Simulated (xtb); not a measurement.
C₂H₅Se, charge -1, singlet, from a rough starting geometry (a state made from the parent by changing its charge); GFN2-xTB (xtb 6.7.1).

Input for xtb:
```
$ xtb mol.xyz --gfn 2 --chrg -1 --opt vtight --json

# file mol.xyz
8

C     -0.80046861     0.17444095     0.00777140
C      0.62818857    -0.31742129     0.01504875
Se     1.93418607     1.02732252    -0.25316033
H     -0.96410773     0.65126496    -1.06608727
H     -1.50605231    -0.58081653     0.20994682
H     -0.93264382     0.95043039     0.73253424
H      0.78233894    -1.16168247    -0.71718065
H      0.77621611    -0.78206590     1.03158522
```

The log (banner, timings and long lists left out):

```
   ID    Z sym.   atoms
    1    6 C      1, 2
    2   34 Se     3
    3    1 H      4-8

           -------------------------------------------------
          |                Calculation Setup                |
           -------------------------------------------------

           -------------------------------------------------
          |                 G F N 2 - x T B                 |
           -------------------------------------------------

          ...................................................
          :                      SETUP                      :
          :.................................................:
          :  # basis functions                  23          :
          :  # atomic orbitals                  22          :
          :  # shells                           12          :
          :  # electrons                        20          :
          :  max. iterations                   250          :
          :  Hamiltonian                  GFN2-xTB          :
          :  restarted?                      false          :
          :  GBSA solvation                  false          :
          :  PC potential                    false          :
          :  electronic temp.          300.0000000     K    :
          :  accuracy                    1.0000000          :
          :  -> integral cutoff          0.2500000E+02      :
          :  -> integral neglect         0.1000000E-07      :
          :  -> SCF convergence          0.1000000E-05 Eh   :
          :  -> wf. convergence          0.1000000E-03 e    :
          :  Broyden damping             0.4000000          :
          :  net charge                         -1          :
          :  unpaired electrons                  0          :
          ...................................................

 iter      E             dE          RMSdq      gap      omega  full diag
   1    -10.1888234 -0.101888E+02  0.602E+00    6.14       0.0  T
   2    -10.3238946 -0.135071E+00  0.642E+00    5.16       1.0  T
   3    -10.3303835 -0.648890E-02  0.457E+00    5.23       1.0  T
   4    -10.3318177 -0.143425E-02  0.563E-01    5.24       1.0  T
   5    -10.3321669 -0.349135E-03  0.309E-01    5.28       1.0  T
   6    -10.3321860 -0.191543E-04  0.753E-02    5.29       1.0  T
   7    -10.3321870 -0.988228E-06  0.264E-02    5.29       1.3  T
   8    -10.3321872 -0.176926E-06  0.423E-03    5.28       8.4  T
   9    -10.3321872 -0.405254E-08  0.912E-04    5.28      38.8  T
[...]
         :: total energy             -10.234326898920 Eh    ::
 * total energy  :   -10.2343269 Eh     change       -0.2836309E-10 Eh
 * total energy  :   -10.2424318 Eh     change       -0.8104918E-02 Eh
 * total energy  :   -10.2434291 Eh     change       -0.9972339E-03 Eh
 * total energy  :   -10.2437057 Eh     change       -0.2766550E-03 Eh
 * total energy  :   -10.2437264 Eh     change       -0.2070631E-04 Eh
 * total energy  :   -10.2437299 Eh     change       -0.3455916E-05 Eh
 * total energy  :   -10.2437310 Eh     change       -0.1132827E-05 Eh
 * total energy  :   -10.2437311 Eh     change       -0.1013106E-06 Eh
 * total energy  :   -10.2437312 Eh     change       -0.8175196E-07 Eh
   *** GEOMETRY OPTIMIZATION CONVERGED AFTER 9 ITERATIONS ***
         :: total energy             -10.243731184133 Eh    ::
[...]
     1   6 C        3.781    -0.066    21.793     6.650
     2   6 C        3.791     0.108    18.814     6.177
     3  34 Se       0.999    -1.061   264.445    28.498
     4   1 H        0.925     0.026     2.647     2.544
     5   1 H        0.924    -0.019     3.405     2.886
     6   1 H        0.925     0.026     2.647     2.544
     7   1 H        0.925    -0.007     3.177     2.787
     8   1 H        0.925    -0.007     3.177     2.787

 Mol. C6AA /au·bohr⁶  :       1143.501538
 Mol. C8AA /au·bohr⁸  :      46228.377878
 Mol. α(0) /au        :         54.873698

Wiberg/Mayer (AO) data.
largest (>0.10) Wiberg bond orders for each atom

 ---------------------------------------------------------------------------
     #   Z sym  total        # sym  WBO       # sym  WBO       # sym  WBO
 ---------------------------------------------------------------------------
     1   6 C    3.997 --     2 C    1.032     6 H    0.990     4 H    0.990
                             5 H    0.983
     2   6 C    3.985 --     1 C    1.032     3 Se   0.987     8 H    0.983
                             7 H    0.983
     3  34 Se   1.019 --     2 C    0.987
     4   1 H    0.999 --     1 C    0.990
     5   1 H    1.000 --     1 C    0.983
     6   1 H    0.999 --     1 C    0.990
     7   1 H    1.000 --     2 C    0.983
     8   1 H    1.000 --     2 C    0.983
 ---------------------------------------------------------------------------

Topologies differ in total number of bonds
Writing topology from bond orders to xtbtopo.mol

molecular dipole:
                 x           y           z       tot (Debye)
 q only:       -3.774      -2.032       0.525
   full:       -4.253      -2.468       0.626      12.601
molecular quadrupole (traceless):
                xx          xy          yy          xz          yz          zz
 q only:      -12.617     -11.785       3.509       3.048       1.569       9.107
  q+dip:      -15.709     -15.503       3.600       3.977       2.300      12.109
   full:      -14.949     -14.333       3.894       3.690       1.982      11.055

optimized geometry written to: xtbopt.xyz

           -------------------------------------------------
          | TOTAL ENERGY              -10.243731184133 Eh   |
          | GRADIENT NORM               0.000025531040 Eh/α |
          | HOMO-LUMO GAP               4.835574167142 eV   |
           -------------------------------------------------

normal termination of xtb
```
